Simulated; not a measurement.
Consider the ligand exchange at a B–S bond: `SBCl` + ethanol → `CCOBCl` + H₂S.

Gas-phase electronic energies from the program, PBE0-D4/def2-TZVP geometries. CCSD(T)/CBS adds triple-zeta CCSD(T) − MP2 to the extrapolated MP2 energy (def2 sets, frozen cores). This one scheme is used for every species. DFT in def2-TZVPP. Each species was taken in one conformer, which may not be the lowest.

| level | ΔE (kcal/mol) |
| --- | --- |
| B97M-V | -15.6 |
| PBE-QIDH | -14.8 |
| HF/def2-SVP | -19.8 |
| HF/def2-TZVPP | -18.6 |

(1) What does CCSD(T)/CBS give? (An estimate is asked.)

(2) What do rigid-rotor, harmonic-oscillator terms from PBE0-D4/def2-TZVP frequencies (298.15 K, 1 bar) make of the CCSD(T)/CBS value? (An estimate is asked.)

Largest T1 diagnostic among the species: 0.013.

Answers

(1) The calculation gave: -15.6 kcal/mol. The listed levels differ from it by 0.0, 0.8, -4.2, -3.0 kcal/mol.

(2) The calculation gave: ΔZPE = -2.1 kcal/mol, ΔH = -17.0 kcal/mol, ΔS = -8 J/(mol·K), ΔG = -16.5 kcal/mol.

From BLYP to BHLYP (50 % exact exchange), in def2-TZVPP and without D4, ΔE moves by −1.5 kcal/mol. At CCSD(T), def2-SVP lies −2.5 kcal/mol from the extrapolated value and def2-TZVPP −0.5 kcal/mol. Leaving LDA and LC-ωPBE aside and taking each functional with its dispersion term where it has one, the values, not all of them listed here, spread over 4.8 kcal/mol, from CAM-B3LYP-D4 to revPBE-D4. LDA lies −1.8 kcal/mol from PBE without D4.

CCSD(T)/CBS has its own doubt, a few kJ/mol and more with outer-core shells, so smaller differences from it don't rank the levels.

Wall-clock times of runs on species here (3 to 11 atoms): revPBE-D4/def2-TZVPP single point (4 runs), 0.15 to 1.8 s each on 2 to 4 threads; LC-wPBE/def2-TZVPP single point, 1.3 s on 4 threads; B97M-V/def2-TZVPP single point (4 runs), 0.55 to 5.5 s each on 2 to 4 threads; PBE0-D4/def2-TZVP vibrational analysis (4 runs), 2.9 to 70 s each on 2 to 4 threads. The processor was Intel Xeon Platinum 8581C (where recorded). Some hosts were shared, so the times are rough. The program was a development build.
